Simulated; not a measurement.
Results of a calculation; reference values are marked as such.
Task: Species: No66+. Configuration: [Kr]. Code: a radial shooting solver on a logarithmic mesh with Libxc functionals. Model: scalar-relativistic Kohn-Sham, BLYP, spin-polarised, spherical densities, finite nucleus; Fermi nuclear charge, rms radius 5.9 fm (estimated from 0.836 A^(1/3) + 0.57 fm). Some entries of the table are withheld. Estimate them.

| orbital | occ. | eigenvalue (hartree) | r(max) (bohr) | <r> (bohr) |
|---|---|---|---|---|
| 1s | 2 | -5663.506 | 0.006633 | 0.01161 |
| 2s | 2 | -1225.969 | 0.04083 | 0.04865 |
| 2p | 6 | (1) | 0.03610 | 0.04684 |
| 3s | 2 | -425.7994 | 0.1158 | (2) |
| 3p | 6 | -365.6716 | 0.1209 | 0.1303 |
| 3d | 10 | -323.3900 | 0.09898 | 0.1187 |
| 4s | 2 | -204.2022 | 0.2453 | 0.2482 |
| 4p | 6 | -182.0237 | 0.2619 | 0.2636 |

Result: 
(1) 2p eigenvalue (hartree): -1007.119
(2) 3s <r> (bohr): 0.1245

The run behind this took 0.22 s on one thread (processor not recorded).
